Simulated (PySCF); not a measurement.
Telling isomers of C9H7N apart by NMR

- GFN2-xTB structure
- GIAO PBE0/pcSseg-1 shieldings
- run in PySCF
- in vacuum, fast rotation and ring inversion assumed for equivalent nuclei, single conformer, non-relativistic

Referencing at the same level of theory: $^{1}$H (σ = 31.72 ppm), $^{13}$C (σ = 186.93 ppm) vs TMS. Where no couplings were computed, multiplicities follow the n + 1 count of equivalent neighbours, and m marks all less simple cases (inequivalent or close neighbours, rings, F or P nearby). Shifts are as computed. Against solution values, carbons near 30 ppm lie about +3 ppm off and those near 130 ppm about +5 ppm. Of 1211 compounds with measured shifts, 218 miss one by over three times the rms of a fit or turn the order of signals round; such compounds aren't used in these exercises.

(1) Tabulate the signals of `c1ccc2ncccc2c1`, `N#CC#CC1=CCC=CC1` and their relative energies.

(2) What is the quickest way to tell c1ccc2ncccc2c1 from N#CC#CC1=CCC=CC1?

## Answers

(1) 
| SMILES | carbon types | δC | δH | E rel. (kcal/mol) |
| --- | --- | --- | --- | --- |
| c1ccc2ncccc2c1 | 2×C 7×CH | 155.1, 152.6, 142.0, 138.3, 135.1, 133.6, 132.1, 132.0, 125.8 | 9.28 (d, 1H), 8.65 (d, 1H), 8.42 (d, 1H), 8.15 (d, 1H), 8.13 (m, 1H), 7.93 (m, 1H), 7.59 (m, 1H) | 0.0 |
| N#CC#CC1=CCC=CC1 | 4×C 3×CH 2×CH2 | 152.8, 130.6, 129.0, 120.2, 111.7, 86.6, 73.6, 32.7, 32.1 | 6.96 (t, 1H), 6.02 (m, 1H), 5.96 (m, 1H), 3.11 (m, 2H), 3.00 (m, 2H) | 75.7 |

Energies are electronic energies at PBE0/pcSseg-1 on these geometries, without zero-point or thermal terms, each for the one conformer computed, which needn't be the lowest.

(2) Both give the same number of carbon signals, but DEPT or the intensities differ. The first has a ring-fusion aromatic carbon (C) at 152.6 ppm, the second an allylic sp3 CH2 at 32.7 ppm. Their most deshielded carbons lie at 155.1 and 152.8 ppm. In the proton spectra the most deshielded non-exchanging signals are 9.28 (d, 1H) and 6.96 (t, 1H).

Run times: of two timed runs behind this (PBE0/pcSseg-1 NMR shielding; inputs of 17 atoms), the shorter took 28 s of wall time and the longer 78 s, on one thread of Arm Neoverse N1 (where recorded). Some hosts were shared with other jobs.
